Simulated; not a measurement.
# Nudged elastic band run: Ge$_{2}$H$_{11}$NSi

Input file:

```yaml
crystal:
  periodic: [false, false, false]
  atoms:
    - { symbol: Ge, position_ang: [0.37931, -0.011997, 0.012031] }
    - { symbol: Ge, position_ang: [0.788692, -0.400578, 2.384838] }
    - { symbol: H, position_ang: [0.025803, -1.658536, 2.883987] }
    - { symbol: H, position_ang: [2.30307, -0.643911, 2.64971] }
    - { symbol: H, position_ang: [0.344373, 0.815494, 3.238469] }
    - { symbol: H, position_ang: [1.715511, -0.040527, -0.785713] }
    - { symbol: H, position_ang: [-0.289841, 1.366158, -0.225539] }
    - { symbol: H, position_ang: [-0.537812, -1.116579, -0.581099] }
    - { symbol: "N", position_ang: [-2.575193, -0.061775, 1.78439] }
    - { symbol: H, position_ang: [-2.863088, -0.575978, 0.945245] }
    - { symbol: Si, position_ang: [-3.333961, 1.50159, 2.059956] }
    - { symbol: H, position_ang: [-4.81206, 1.479227, 2.382299] }
    - { symbol: H, position_ang: [-2.627853, 2.152412, 3.216121] }
    - { symbol: H, position_ang: [-3.154306, 2.307749, 0.804625] }
    - { symbol: H, position_ang: [-2.551546, -0.712651, 2.576183] }
basis:
  gaussian: { orbitals: def2-SVP }
hamiltonian:
  xc: pbe
neb:
  order_check: false
  images: 5
  f_tol: 0.05
  max_iterations: 60
  final_atoms:
    - { symbol: Ge, position_ang: [-0.77447969, 0.53566756, -0.32161047] }
    - { symbol: Ge, position_ang: [0.67421327, -1.10611462, 3.49955217] }
    - { symbol: H, position_ang: [0.5667933, -2.07575112, 4.70272987] }
    - { symbol: H, position_ang: [1.63641251, -1.7072216, 2.44470466] }
    - { symbol: H, position_ang: [1.23382656, 0.25385261, 3.98432202] }
    - { symbol: H, position_ang: [0.20247, 1.32632781, 0.58474293] }
    - { symbol: H, position_ang: [-0.92773423, 1.27727364, -1.68423783] }
    - { symbol: H, position_ang: [-0.26620039, -0.90683111, -0.57971889] }
    - { symbol: "N", position_ang: [-2.37868638, 0.39024419, 0.60711925] }
    - { symbol: H, position_ang: [-2.95176545, -0.40717285, 0.31375073] }
    - { symbol: Si, position_ang: [-3.19650808, 1.6445442, 1.51439288] }
    - { symbol: H, position_ang: [-4.04238013, 1.01780041, 2.59229343] }
    - { symbol: H, position_ang: [-2.13670228, 2.51977295, 2.12645594] }
    - { symbol: H, position_ang: [-4.10685554, 2.53391218, 0.69707981] }
    - { symbol: H, position_ang: [-0.72130448, -0.89620625, 2.86392651] }
  initial_path:
    images:
      - { positions_ang: [[0.37931, -0.011997, 0.012031], [0.788692, -0.400578, 2.384838], [0.025803, -1.658536, 2.883987], [2.30307, -0.643911, 2.64971], [0.344373, 0.815494, 3.238469], [1.715511, -0.040527, -0.785713], [-0.289841, 1.366158, -0.225539], [-0.537812, -1.116579, -0.581099], [-2.575193, -0.061775, 1.78439], [-2.863088, -0.575978, 0.945245], [-3.333961, 1.50159, 2.059956], [-4.81206, 1.479227, 2.382299], [-2.627853, 2.152412, 3.216121], [-3.154306, 2.307749, 0.804625], [-2.551546, -0.712651, 2.576183]] }
      - { positions_ang: [[0.25023966, -0.00295827, 0.00517073], [0.52745666, -0.27223431, 2.50364167], [-0.44587918, -1.25580473, 3.00944869], [1.89447693, -0.7680281, 2.84730712], [0.3410102, 1.01121416, 3.24996585], [1.62742765, -0.02101824, -0.70100662], [-0.43914579, 1.33978231, -0.31942019], [-0.60616323, -1.15852163, -0.56585508], [-2.4174313, -0.03735833, 1.42231805], [-2.85052663, -0.58023411, 0.69967517], [-3.08397192, 1.34741468, 2.08023611], [-4.29095188, 1.0552926, 2.62810288], [-2.21647347, 1.98389089, 3.04696036], [-3.26841403, 2.23470614, 1.0953982], [-2.21055467, -0.47604507, 2.34356006]] }
      - { positions_ang: [[0.12116932, 0.00608046, -0.00168954], [0.26622133, -0.14389061, 2.62244533], [-0.91756135, -0.85307346, 3.13491037], [1.48588386, -0.89214519, 3.04490424], [0.3376474, 1.20693431, 3.2614627], [1.53934429, -0.00150947, -0.61630024], [-0.58845057, 1.31340663, -0.41330138], [-0.67451446, -1.20046425, -0.55061116], [-2.2596696, -0.01294166, 1.0602461], [-2.83796526, -0.58449022, 0.45410534], [-2.83398283, 1.19323936, 2.10051623], [-3.76984377, 0.63135819, 2.87390676], [-1.80509394, 1.81536978, 2.87779972], [-3.38252207, 2.16166328, 1.38617139], [-1.86956334, -0.23943914, 2.11093712]] }
      - { positions_ang: [[-0.00790102, 0.01511919, -0.00854981], [0.00498599, -0.01554692, 2.741249], [-1.38924353, -0.4503422, 3.26037206], [1.0772908, -1.01626229, 3.24250136], [0.3342846, 1.40265447, 3.27295955], [1.45126094, 0.01799929, -0.53159386], [-0.73775536, 1.28703094, -0.50718257], [-0.74286569, -1.24240688, -0.53536724], [-2.10190791, 0.01147502, 0.69817416], [-2.82540389, -0.58874632, 0.20853552], [-2.58399375, 1.03906404, 2.12079634], [-3.24873565, 0.20742379, 3.11971065], [-1.39371442, 1.64684867, 2.70863908], [-3.4966301, 2.08862042, 1.67694459], [-1.52857201, -0.00283322, 1.87831418]] }
      - { positions_ang: [[-0.26342724, 0.18863532, -0.11290336], [0.22806175, -0.37906948, 2.99401672], [-0.73723125, -0.99214517, 3.741158], [1.2636647, -1.24658206, 2.97656913], [0.63413192, 1.01972051, 3.51008038], [1.03499729, 0.4541088, -0.1594816], [-0.80108165, 1.28377851, -0.89953433], [-0.58397725, -1.13054829, -0.55015112], [-2.1941674, 0.13773141, 0.66782252], [-2.86752441, -0.52822183, 0.24360725], [-2.78816519, 1.24089076, 1.91866186], [-3.51328381, 0.47754933, 2.94390491], [-1.64137704, 1.93782343, 2.51457803], [-3.70003858, 2.237051, 1.35032299], [-1.25948284, -0.30062423, 2.20685162]] }
      - { positions_ang: [[-0.51895346, 0.36215144, -0.21725692], [0.45113751, -0.74259205, 3.24678445], [-0.08521897, -1.53394814, 4.22194393], [1.4500386, -1.47690183, 2.7106369], [0.93397924, 0.63678656, 3.7472012], [0.61873365, 0.89021831, 0.21263066], [-0.86440794, 1.28052607, -1.29188608], [-0.42508882, -1.0186897, -0.56493501], [-2.28642689, 0.2639878, 0.63747089], [-2.90964493, -0.46769734, 0.27867899], [-2.99233664, 1.44271748, 1.71652737], [-3.77783197, 0.74767487, 2.76809917], [-1.88903966, 2.22879819, 2.32051698], [-3.90344706, 2.38548159, 1.0237014], [-0.99039366, -0.59841524, 2.53538907]] }
      - { positions_ang: [[-0.77447969, 0.53566756, -0.32161047], [0.67421327, -1.10611462, 3.49955217], [0.5667933, -2.07575112, 4.70272987], [1.63641251, -1.7072216, 2.44470466], [1.23382656, 0.25385261, 3.98432202], [0.20247, 1.32632781, 0.58474293], [-0.92773423, 1.27727364, -1.68423783], [-0.26620039, -0.90683111, -0.57971889], [-2.37868638, 0.39024419, 0.60711925], [-2.95176545, -0.40717285, 0.31375073], [-3.19650808, 1.6445442, 1.51439288], [-4.04238013, 1.01780041, 2.59229343], [-2.13670228, 2.51977295, 2.12645594], [-4.10685554, 2.53391218, 0.69707981], [-0.72130448, -0.89620625, 2.86392651]] }
```

Launched with:

```bash
$ dft run input.yaml --threads 4 --pin off --max-ram 5120MiB --backend cpu --events-out ev --progress --plain --runs-dir out
```

Output, in part (warnings, iteration lines, the closing report on the highest movable image, with atoms numbered from 0):

```
NEB end point (image 0): max|allowed force component| = 1.761e-2 eV/Å (the criterion of neb.relax_end_points is 1.000e-2)
NEB end point (image 6): max|allowed force component| = 1.434e-2 eV/Å (the criterion of neb.relax_end_points is 1.000e-2)
NEB iter   1: max|band force component| = 6.736e0 eV/Å  barrier→ = 6.1065 eV  barrier← = 5.7143 eV  Δτ_max = 0.1998 Å  (199 SCF iters)
NEB iter   2: max|band force component| = 3.052e0 eV/Å  barrier→ = 3.5683 eV  barrier← = 3.1761 eV  Δτ_max = 0.2000 Å  (160 SCF iters)
NEB iter   3: max|band force component| = 1.352e0 eV/Å  barrier→ = 2.1800 eV  barrier← = 1.7878 eV  Δτ_max = 0.1995 Å  (148 SCF iters)
NEB iter   4: max|band force component| = 8.984e-1 eV/Å  barrier→ = 1.8983 eV  barrier← = 1.5061 eV  Δτ_max = 0.1943 Å  (144 SCF iters)
NEB iter   5: max|band force component| = 1.260e0 eV/Å  barrier→ = 1.9907 eV  barrier← = 1.5984 eV  Δτ_max = 0.1014 Å  (141 SCF iters)
NEB iter   6: max|band force component| = 6.084e-1 eV/Å  barrier→ = 1.9144 eV  barrier← = 1.5221 eV  Δτ_max = 0.1983 Å  (137 SCF iters)
NEB iter   7: max|band force component| = 6.600e-1 eV/Å  barrier→ = 1.6600 eV  barrier← = 1.2678 eV  CI = image 3  Δτ_max = 0.2000 Å  (139 SCF iters)
NEB iter   8: max|band force component| = 9.614e-1 eV/Å  barrier→ = 1.6435 eV  barrier← = 1.2513 eV  CI = image 3  Δτ_max = 0.2000 Å  (137 SCF iters)
NEB iter   9: max|band force component| = 1.068e0 eV/Å  barrier→ = 2.1231 eV  barrier← = 1.7308 eV  CI = image 3  Δτ_max = 0.2000 Å  (144 SCF iters)
NEB iter  10: max|band force component| = 1.211e0 eV/Å  barrier→ = 2.0637 eV  barrier← = 1.6715 eV  CI = image 3  Δτ_max = 0.2000 Å  (140 SCF iters)
NEB iter  11: max|band force component| = 1.104e0 eV/Å  barrier→ = 2.0089 eV  barrier← = 1.6167 eV  CI = image 3  Δτ_max = 0.2000 Å  (138 SCF iters)
NEB iter  12: max|band force component| = 9.232e-1 eV/Å  barrier→ = 1.9430 eV  barrier← = 1.5507 eV  CI = image 3  Δτ_max = 0.2000 Å  (140 SCF iters)
NEB iter  13: max|band force component| = 5.704e-1 eV/Å  barrier→ = 1.8825 eV  barrier← = 1.4903 eV  CI = image 3  Δτ_max = 0.2000 Å  (140 SCF iters)
NEB iter  14: max|band force component| = 2.291e-1 eV/Å  barrier→ = 1.8375 eV  barrier← = 1.4452 eV  CI = image 3  Δτ_max = 0.1354 Å  (138 SCF iters)
NEB iter  15: max|band force component| = 1.663e-1 eV/Å  barrier→ = 1.8204 eV  barrier← = 1.4282 eV  CI = image 3  Δτ_max = 0.1181 Å  (139 SCF iters)
NEB iter  16: max|band force component| = 2.458e-1 eV/Å  barrier→ = 1.8132 eV  barrier← = 1.4210 eV  CI = image 3  Δτ_max = 0.0593 Å  (138 SCF iters)
NEB iter  17: max|band force component| = 2.518e-1 eV/Å  barrier→ = 1.8093 eV  barrier← = 1.4171 eV  CI = image 3  Δτ_max = 0.0593 Å  (138 SCF iters)
NEB iter  18: max|band force component| = 2.586e-1 eV/Å  barrier→ = 1.8080 eV  barrier← = 1.4158 eV  CI = image 3  Δτ_max = 0.0593 Å  (140 SCF iters)
NEB iter  19: max|band force component| = 1.090e-1 eV/Å  barrier→ = 1.8062 eV  barrier← = 1.4140 eV  CI = image 3  Δτ_max = 0.0938 Å  (141 SCF iters)
NEB iter  20: max|band force component| = 8.317e-2 eV/Å  barrier→ = 1.8051 eV  barrier← = 1.4129 eV  CI = image 3  Δτ_max = 0.0755 Å  (139 SCF iters)
NEB iter  21: max|band force component| = 5.218e-2 eV/Å  barrier→ = 1.8043 eV  barrier← = 1.4121 eV  CI = image 3  Δτ_max = 0.0887 Å  (143 SCF iters)
NEB iter  22: max|band force component| = 3.287e-2 eV/Å  barrier→ = 1.8040 eV  barrier← = 1.4117 eV  CI = image 3  Δτ_max = 0.0000 Å  (284 SCF iters)
Total energy: -122539.92600644 eV, -4503.2592201917 hartree
Atom 0 at    -0.468192     0.224328     0.088594 Å, force    -0.008348     0.001570    -0.010943 eV/Å
Atom 1 at     0.449265    -0.774981     2.950980 Å, force    -0.004189     0.000301     0.002350 eV/Å
Atom 2 at     0.049858    -1.574708     4.252575 Å, force    -0.002096     0.000460    -0.004635 eV/Å
Atom 3 at     1.563726    -1.709825     2.340816 Å, force    -0.000747     0.006595     0.000271 eV/Å
Atom 4 at     1.311696     0.401130     3.551767 Å, force    -0.005260    -0.002935    -0.002177 eV/Å
Atom 5 at     0.481579     1.351737     0.532159 Å, force     0.008704     0.003882     0.001734 eV/Å
Atom 6 at    -1.272784     0.737129    -1.159049 Å, force     0.000352     0.003174    -0.002846 eV/Å
Atom 7 at     0.138347    -1.143790    -0.272733 Å, force    -0.004615    -0.002880     0.002094 eV/Å
Atom 8 at    -2.162592     0.105518     1.244543 Å, force     0.001981    -0.014741    -0.001562 eV/Å
Atom 9 at    -2.775435    -0.643342     0.872106 Å, force     0.014848    -0.002962     0.011573 eV/Å
Atom 10 at    -3.074367     1.644976     1.638878 Å, force    -0.011591     0.023108     0.004905 eV/Å
Atom 11 at    -4.249900     1.295697     2.499741 Å, force     0.000974    -0.000985    -0.004433 eV/Å
Atom 12 at    -2.086357     2.501852     2.364473 Å, force     0.001042    -0.001029    -0.000170 eV/Å
Atom 13 at    -3.519095     2.275146     0.355695 Å, force     0.000231     0.002808    -0.002580 eV/Å
Atom 14 at    -1.574650    -0.290770     2.084958 Å, force     0.008714    -0.016365     0.006419 eV/Å
Dipole moment:    -1.063713     0.399464    -0.721339 e Å
```

It converged. Neighbouring images differ by up to 1.3 eV, so the band resolves the path poorly. A vibrational analysis at the climbing image gives one clearly imaginary mode, 202i cm⁻¹, and a faint second one (35i cm⁻¹) that may be numerical noise or a soft torsion: probably a first-order saddle point. The orbitals stay closed-shell, which can raise the energy where a bond breaks towards radicals; this wasn't checked here.

Final band (atoms are numbered from 1 in the order of the input):

```
image  path coordinate (Å)  energy (kcal/mol)  Ge1–Ge2 (Å)  N9–H15 (Å)  Ge1–N9 (Å)
    0                 0.00                0.0         2.44        1.03        3.45
    1                 1.99                0.6         2.44        1.02        3.45
    2                 3.99               12.4         2.50        1.02        3.00
    3                 5.98               41.6         3.17        1.10        2.05
    4                 7.46               10.6         3.90        2.41        1.86
    5                 8.94                9.2         4.43        2.80        1.86
    6                10.41                9.0         4.40        3.08        1.86
```

Time of the run: 110 s on 4 threads of Intel(R) Xeon(R) 6975P-C (Granite Rapids), with other jobs on the host, peak memory 0.25 GiB.
